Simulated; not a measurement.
Basis sets compared for MgMe(nPr) (C4H10Mg). Total charge 0; singlet. Geometry PBE-D4/def2-SVP. The program on 4 threads of Arm Neoverse N1 on a shared host; times are rough, and most runs start from earlier orbitals.

```
atom   x (Å)   y (Å)   z (Å)
  C1   1.197   2.551  -2.449
  C2   0.365  -0.768   0.048
  C3  -0.794  -0.559   1.043
  C4  -1.078  -1.775   1.935
 Mg5   0.801   0.886  -1.216
  H6   1.355   3.479  -1.856
  H7   0.361   2.758  -3.152
  H8   2.109   2.408  -3.069
  H9   1.289  -1.043   0.610
 H10   0.149  -1.659  -0.589
 H11  -1.729  -0.296   0.496
 H12  -0.587   0.319   1.697
 H13  -0.183  -2.043   2.537
 H14  -1.917  -1.593   2.640
 H15  -1.337  -2.665   1.323
```

Binding counts from free atoms (C triplet, Mg singlet, H doublet) in the same basis, without a counterpoise term.

```json
{"level": "PBE-D4/def2-SVP", "functions": "124", "energy (Eh)": "-357.9633", "HOMO (eV)": "-5.01", "LUMO (eV)": "-1.03", "binding per atom (eV)": "3.81", "wall time": "1.9 s"}
{"level": "PBE0-D4/def2-SVP", "functions": "124", "energy (Eh)": "-358.0163", "HOMO (eV)": "-6.18", "LUMO (eV)": "-0.40", "binding per atom (eV)": "3.78", "wall time": "2.3 s"}
```

(1) Estimate the rows for PBE-D4/def2-TZVP (with forces), PBE0-D4/def2-TZVP.

Results:

(1) 
| level | functions | energy (Eh) | HOMO (eV) | LUMO (eV) | binding per atom (eV) | wall time |
| --- | --- | --- | --- | --- | --- | --- |
| PBE-D4/def2-TZVP (with forces) | 216 | -358.2074 | -5.04 | -1.20 | 3.78 | 3.7 s |
| PBE0-D4/def2-TZVP | 216 | -358.2550 | -6.17 | -0.56 | 3.74 | 4.6 s |
